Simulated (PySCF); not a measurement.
Species: Cu(py)(vinyl), C₇H₈CuN (singlet state).
Structure used (PBE0-D3(BJ)/def2-SVP), in Å, numbered top down from 1:
```
atom  x, y, z in Å
Cu1   -0.0624   -0.1296   -1.5173
N2    -0.0466   -0.1934    0.4257
C3    -1.1430    0.1226    1.1286
C4    -1.1735    0.0923    2.5177
C5    -0.0214   -0.2807    3.2058
C6     1.1177   -0.6090    2.4745
C7     1.0626   -0.5525    1.0871
H8    -2.0241    0.4096    0.5487
H9    -2.0902    0.3584    3.0455
H10   -0.0110   -0.3148    4.2976
H11    2.0438   -0.9077    2.9686
H12    1.9326   -0.8022    0.4744
C13   -0.0801   -0.0822   -3.4057
C14    0.1850    0.9825   -4.1804
H15   -0.3220   -1.0022   -3.9665
H16    0.4422    1.9651   -3.7631
H17    0.1618    0.9430   -5.2807
```

Theory: delta-SCF UKS SCAN, pcX-2 on the ionised atom (unc-x2c-TZVPall on a metal), pcseg-1 elsewhere, spin-free X2C (PySCF 2.14.0). Each 1s hole has a ground state of its own, since the core basis sits on the ionised atom alone.

```json
{"ionised atom": "C13", "basis functions": "214", "E(ground) (Eh)": "-1978.18056", "E(ionised) (Eh)": "-1967.59153"}
{"ionised atom": "C14", "basis functions": "214", "E(ground) (Eh)": "-1978.18001", "E(ionised) (Eh)": "-1967.57664"}
```

Turn these total energies into binding energies.

E(ionised) − E(ground), at 27.2114 eV a hartree:

```
atom                   environment  difference (Eh)  binding energy (eV)
 C13  carbon bonded to C, Cu and H         10.58903               288.14
 C14    carbon bonded to C and 2 H         10.60337               288.53
```

Only 1s holes are shown. Spin contamination (⟨S²⟩ against 0.75 for a pure doublet) is marked for C 1s of C13 (0.87), which makes this value less certain. Geometry: PBE0-D3(BJ)/def2-SVP; no solvent, vibrations or thermal averaging. Metal 2p energies of this one-determinant scheme are less reliable than its 1s energies.

Time and hardware: the PySCF run behind this (17 atoms in its input) needed 3.1 min of wall time on 2 threads of Intel Xeon 6975P-C, with a peak memory of 1 GiB. The host was shared, so the time is rough.
